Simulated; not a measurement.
Input (r2SCANh/def2-TZVPD):

Input:
```yaml
crystal:
  periodic: [false, false, false]
  atoms:
    - {symbol: Sb, position_ang: [0.14925089, -0.58985287, 0.71379254]}
    - {symbol: Br, position_ang: [1.76580542, 0.89714789, -0.52576696]}
    - {symbol: Br, position_ang: [-1.98328528, -0.03764800, -0.51433074]}
basis:
  gaussian:
    orbitals: def2-TZVPD
hamiltonian:
  xc: {name: r2SCANh}
magnetization: {spin_polarized: true, initial_magnetization: 1}
output: {forces: true}
```

Output:

```
Functional definition: r2SCANh
integrals: 0.18 GiB planned
1232 factors; integrals over basis functions are off by at most 5.8e-4 eV
mean field: 1.76 GiB planned
mean field evaluation 1: about -146633.2753 eV, gradient 9.6e0 eV
mean field evaluation 2: about -146632.0642 eV, gradient 1.7e1 eV
mean field evaluation 4: about -146633.9022 eV, gradient 6.4e-1 eV
mean field evaluation 8: about -146633.9261 eV, gradient 2.5e-2 eV
mean field evaluation 16: about -146633.9261 eV, gradient 7.9e-5 eV
mean field -146633.92606144 eV, -5388.6973907129 hartree, gradient 7.9e-5 eV, S^2 0.756215; 0 other end points of the search recorded, 0 dependent functions left out
the calculation of the forces begins
reference -146633.92608429 eV, -5388.6973915526 hartree; 47, 46 occupied and 123, 124 virtual orbitals, 1232 factors
Total energy: -146633.92608429 eV, -5388.6973915526 hartree
Atom 0 at     0.149251    -0.589853     0.713793 Å, force    -0.062081     0.245350    -0.296903 eV/Å
Atom 1 at     1.765805     0.897148    -0.525767 Å, force    -0.209621    -0.182681     0.149186 eV/Å
Atom 2 at    -1.983285    -0.037648    -0.514331 Å, force     0.271702    -0.062669     0.147718 eV/Å
Dipole moment:     0.075878    -0.299875     0.362884 e Å
```

It need not be the lowest isomer of its formula.
